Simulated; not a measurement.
Reactions of `[CH3][Ge]([F])([F])[AlH2]`.

Computed with an electronic-structure code on PBE0-D4/def2-TZVP structures; ΔE is electronic, products minus reactants. CCSD(T)/CBS adds triple-zeta CCSD(T) − MP2 to the extrapolated MP2 energy (def2 sets, frozen cores). This one scheme is used for every species. DFT in def2-TZVPP. B3LYP here is the variant with VWN-RPA as its local correlation; programs differ in this. For Br, Ge outer-core shells are correlated without core-valence functions, which leaves a few kJ/mol of doubt a bond. Scalar relativity is left out up to krypton. One conformer a species, not always the lowest. Close contacts that the SMILES don't draw, and that count in the energies: S···Al 2.49 Å in `O[SiH]([AlH2])S`.

```
                                                                                              reaction  r2SCAN-D4 (eV)  B3LYP-D4 (eV)  CCSD/CBS(def2) (eV)
  `[CH3][Ge]([F])([F])[AlH2]` + `[CH3][Zn][CH2]O` → `[CH3][Ge]([OH])([F])[F]` + `[CH3][Zn][CH2][AlH2]`           -1.88          -1.72                -1.91
                    `[CH3][Ge]([F])([F])[AlH2]` + `CCBSC` → `C[S][Ge]([CH3])([F])[F]` + `CC[BH][AlH2]`            1.11           1.12                 1.07
                              `[CH3][Ge]([F])([F])[AlH2]` + H₂O → `[CH3][Ge]([OH])([F])[F]` + `[AlH3]`           -0.29          -0.24                -0.28
   `[CH3][Ge]([F])([F])[AlH2]` + `CC[SiH](F)[SiH3]` → `[CH3][Ge]([F])([F])[SiH3]` + `CC[SiH](F)[AlH2]`            0.17           0.18                 0.16
                              `[CH3][Ge]([F])([F])[AlH2]` + HBr → `[CH3][Ge]([F])([F])[Br]` + `[AlH3]`           -0.63          -0.59                -0.61
                   `[CH3][Ge]([F])([F])[AlH2]` + `O[SiH2]S` → `[CH3][GeH]([F])[F]` + `O[SiH]([AlH2])S`            0.10           0.26                 0.28
`[CH3][Ge]([F])([F])[AlH2]` + `O[SiH2][O][AlH2]` → `[AlH2][O][SiH2][AlH2]` + `[CH3][Ge]([OH])([F])[F]`            0.94           1.00                 0.98
                                    `[CH3][Ge]([F])([F])[AlH2]` + H₂ → `[CH3][GeH]([F])[F]` + `[AlH3]`            0.12           0.11                 0.02
                           `[CH3][Ge]([F])([F])[AlH2]` + `NCS` → `[AlH2][NH]CS` + `[CH3][GeH]([F])[F]`           -0.90          -0.87                -0.87
                           `[CH3][Ge]([F])([F])[AlH2]` + `CCN` → `CC[NH][AlH2]` + `[CH3][GeH]([F])[F]`           -0.81          -0.78                -0.81
```

(1) Give the CCSD(T)/CBS values in the same order. (An estimate is asked.)

Largest T1 diagnostic: 0.013, for `[CH3][Zn][CH2]O`.

## Answers

(1) The calculation gave: -1.92, 1.09, -0.26, 0.16, -0.61, 0.22, 0.97, 0.07, -0.88, -0.81 eV.

Wall-clock times of runs on species here (2 to 14 atoms): PBE0-D4/def2-TZVPP single point (24 runs), 0.05 to 6.5 s each on 2 to 4 threads, plus one NVIDIA H100 GPU for one of the runs; r2SCAN-D4/def2-TZVPP single point (24 runs), 0.2 to 8.6 s each on 2 to 4 threads, plus one NVIDIA H100 GPU for one of the runs; PBE0-D4/def2-TZVP relaxation (24 runs), 0.15 s to 2.6 min each on 2 to 4 threads, plus one NVIDIA H100 GPU for 3 of the runs; PBE0-D4/def2-TZVP vibrational analysis (20 runs), 0.15 s to 4.7 min each on 2 to 4 threads, plus one NVIDIA H100 GPU for 2 of the runs. They ran on various AMD EPYC, Arm Neoverse and Intel Xeon processors (where recorded). Some hosts and some GPUs were shared, and the program was a development build.
